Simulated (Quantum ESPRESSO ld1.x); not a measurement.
The numbers below are computed, except where a source is named.
Question: Isoelectronic series with 5 electrons, each ion in its NIST ground configuration. Code: ld1.x of Quantum ESPRESSO 7.5. Model: Dirac Kohn-Sham, PW91, spin-unpolarised, spherical densities, point nucleus; open shells are shared between the two j in proportion to 2j + 1. Total energies (hartree) and orbital eigenvalues (eV) (* marks an orbital that is empty in some or all of the ions):

ion    configuration  E (hartree)    3p1/2*    3s1/2*     2p3/2     2p1/2     2s1/2
Ti17+   [He] 2s2 2p1     -619.732  -488.982  -506.033  -1167.29  -1174.98  -1229.31
Zn25+   [He] 2s2 2p1    -1183.175  -1029.52  -1054.55  -2398.85  -2428.47  -2506.64
Sr33+   [He] 2s2 2p1     -1935.85  -1775.78  -1809.19  -4071.13  -4153.03  -4256.44
Pd41+   [He] 2s2 2p1     -2886.67  -2736.60  -2778.96  -6188.18  -6374.38  -6505.00
Xe49+   [He] 2s2 2p1     -4047.70  -3924.06  -3976.15  -8755.20  -9127.77  -9288.27
Sm57+   [He] 2s2 2p1     -5435.06  -5354.26  -5417.11  -11778.7  -12460.6  -12654.6
Yb65+   [He] 2s2 2p1     -7070.19  -7048.61  -7123.57  -15266.4  -16436.6  -16668.8
Pt73+   [He] 2s2 2p1     -8982.05  -9035.71  -9124.61  -19227.5  -21142.2  -21419.2
Rn81+   [He] 2s2 2p1    -11210.52  -11354.6  -11459.9  -23672.6  -26697.0  -27027.9
No97+   [He] 2s2 2p1    -16873.23  -17233.0  -17383.5  -34064.4  -41127.3  -41612.2

Estimate the row of Pu89+ ([He] 2s2 2p1).

Answer: E (hartree) -13812.48; 3p1/2* -14060.1; 3s1/2* -14185.4; 2p3/2 -28613.7; 2p1/2 -33272.6; 2s1/2 -33670.5.

Cost: 11 timed runs behind this needed 0.55 to 0.63 s of wall time each (median 0.58 s), on one thread of Intel Xeon at 2.6 GHz. The hosts were shared with other jobs, which can slow a run.
